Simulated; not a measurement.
Coupled-cluster diagnostics for cis-NiH2(NCMe)2 (C₄H₈N₂Ni).

Geometry of the singlet (PBE0-D4/def2-SVP):

Cartesian coordinates in Å:
```
C -1.6740 1.1840 1.1487
C -2.3260 2.4573 1.3796
C 1.7195 -1.0244 -1.2313
C 2.7829 -0.8678 -2.2031
N -1.1732 0.1524 0.9856
N 0.8768 -1.1815 -0.4523
Ni -0.4376 -1.5226 0.7891
H -0.1299 -2.9398 0.8988
H -1.3338 -2.1568 1.7430
H -3.1025 2.3529 2.1521
H -2.7981 2.8193 0.4541
H -1.5949 3.2077 1.7155
H 3.3214 -1.8184 -2.3347
H 3.4986 -0.1019 -1.8693
H 2.3707 -0.5605 -3.1757
```

Correlated methods freeze 11 core orbitals; core or outer-core shells of Ni are correlated, in sets that lack core-valence functions. No other spin state of charge 0 was run.

(1) Estimate the CCSD(T) correlation energy, the shares of MP2 and (T), T1 and the reference's ⟨S²⟩ for: charge 0, singlet, own geometry in def2-SVP; and the rough time on 4 threads of Arm Neoverse V1 on a shared host.

Answers

(1) 
| state | basis | correlation (eV) | MP2 share (%) | (T) share (%) | T1 | ⟨S²⟩ (pure) | wall time | remarks |
| --- | --- | --- | --- | --- | --- | --- | --- | --- |
| charge 0, singlet, own geometry | def2-SVP | -39.450 | 94.3 | 4.2 | 0.045 | 0.00 (0.00) | 1.7 min | restricted SCF unstable |
Customary marks for T1 are 0.02 (closed shells), 0.045 (open shells) and about 0.05 (3d metals). T1 exceeds 0.02 in 1 of 1 rows and 0.045 in 0; the higher it lies, the less the single-reference result can be trusted.
